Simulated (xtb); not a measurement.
Someone meant to run GFN2-xTB (xtb 6.7.1) on H4Si2, singlet, at a GFN2-xTB geometry, atoms displaced at random by about 0.06 Å a coordinate.

Input for xtb:
```
$ xtb mol.xyz --gfn 2 --chrg 0 --uhf 0 --hess --json

# file mol.xyz
6

Si    -0.35333564     0.78831097     0.78532386
H      0.40837995     2.12306077     0.09538602
Si     0.14935491    -0.86245763    -0.53444758
H      0.88999512    -0.83931465    -1.84506230
H     -1.14960792    -1.32305720    -1.02642889
H      0.85889797    -1.77184545     0.25982092
```

What the program printed (banner, timings and long lists left out):

```
   ID    Z sym.   atoms
    1   14 Si     1, 3
    2    1 H      2, 4-6

           -------------------------------------------------
          |                Calculation Setup                |
           -------------------------------------------------

           -------------------------------------------------
          |                 G F N 2 - x T B                 |
           -------------------------------------------------

          ...................................................
          :                      SETUP                      :
          :.................................................:
          :  # basis functions                  24          :
          :  # atomic orbitals                  22          :
          :  # shells                           10          :
          :  # electrons                        12          :
          :  max. iterations                   250          :
          :  Hamiltonian                  GFN2-xTB          :
          :  restarted?                      false          :
          :  GBSA solvation                  false          :
          :  PC potential                    false          :
          :  electronic temp.          300.0000000     K    :
          :  accuracy                    1.0000000          :
          :  -> integral cutoff          0.2500000E+02      :
          :  -> integral neglect         0.1000000E-07      :
          :  -> SCF convergence          0.1000000E-05 Eh   :
          :  -> wf. convergence          0.1000000E-03 e    :
          :  Broyden damping             0.4000000          :
          :  net charge                          0          :
          :  unpaired electrons                  0          :
          ...................................................

 iter      E             dE          RMSdq      gap      omega  full diag
   1     -5.4088116 -0.540881E+01  0.122E+01    1.14       0.0  T
   2     -5.4544828 -0.456712E-01  0.792E+00    1.47       1.0  T
   3     -5.4460231  0.845969E-02  0.517E+00    1.34       1.0  T
   4     -5.4617251 -0.157020E-01  0.143E+00    1.62       1.0  T
   5     -5.4628231 -0.109797E-02  0.463E-01    1.72       1.0  T
   6     -5.4628433 -0.202133E-04  0.187E-01    1.71       1.0  T
   7     -5.4628667 -0.234319E-04  0.719E-02    1.72       1.0  T
   8     -5.4628677 -0.965138E-06  0.226E-02    1.72       1.8  T
   9     -5.4628682 -0.461654E-06  0.728E-03    1.72       5.6  T
[...]
         :: total energy              -5.410114450303 Eh    ::
[...]
   ------------------------------------------------------------------------
   ------------------------------------------------------------------------

   temp. (K)  partition function   enthalpy   heat capacity  entropy
                                   cal/mol     cal/K/mol   cal/K/mol   J/K/mol
 298.15  VIB   1.80                  817.579      7.478      3.916
         ROT  0.173E+05              888.752      2.981     22.369
         INT  0.311E+05             1706.331     10.459     26.285
         TR   0.452E+27             1481.254      4.968     38.188
         TOT                        3187.5850    15.4267    64.4726   269.7535

       T/K    H(0)-H(T)+PV         H(T)/Eh          T*S/Eh         G(T)/Eh
   ------------------------------------------------------------------------
    298.15    0.507974E-02    0.332172E-01    0.306330E-01    0.258415E-02
   ------------------------------------------------------------------------

         :::::::::::::::::::::::::::::::::::::::::::::::::::::
         ::                  THERMODYNAMIC                  ::
         :::::::::::::::::::::::::::::::::::::::::::::::::::::
         :: total free energy          -5.407530301601 Eh   ::
         ::.................................................::
         :: total energy               -5.410114450329 Eh   ::
         :: zero point energy           0.028137432560 Eh   ::
         :: G(RRHO) w/o ZPVE           -0.025553283832 Eh   ::
         :: G(RRHO) contrib.            0.002584148728 Eh   ::
         :::::::::::::::::::::::::::::::::::::::::::::::::::::
imag cut-off (cm-1) :    5.00
 found            1  significant imaginary frequency
 writing imag mode distorted coords to xtbhess.xyz
 for further optimization.

           -------------------------------------------------
          | TOTAL ENERGY               -5.410114450329 Eh   |
          | TOTAL ENTHALPY             -5.376897277764 Eh   |
          | TOTAL FREE ENERGY          -5.407530301601 Eh   |
          | GRADIENT NORM               0.092650776609 Eh/α |
          | HOMO-LUMO GAP               1.715182528166 eV   |
           -------------------------------------------------
########################################################################
[WARNING] Runtime exception occurred
-1- hessian_numhess: Hessian on incompletely optimized geometry!
########################################################################

normal termination of xtb
```

Problem. Find the mistake and give the fix.

Solution. --hess was run on a geometry that wasn't optimised. The run ends without an error, but with the wrong result: -5.41011 Eh against -5.42436 Eh for the correct input (8.94 kcal/mol). Signs: gap 1.72 eV in place of 1.74 eV; gradient norm 0.093 Eh/bohr in place of 0.000 Eh/bohr. Mend: use --ohess.
```diff
-$ xtb mol.xyz --gfn 2 --chrg 0 --uhf 0 --hess --json
+$ xtb mol.xyz --gfn 2 --chrg 0 --uhf 0 --ohess --json
```
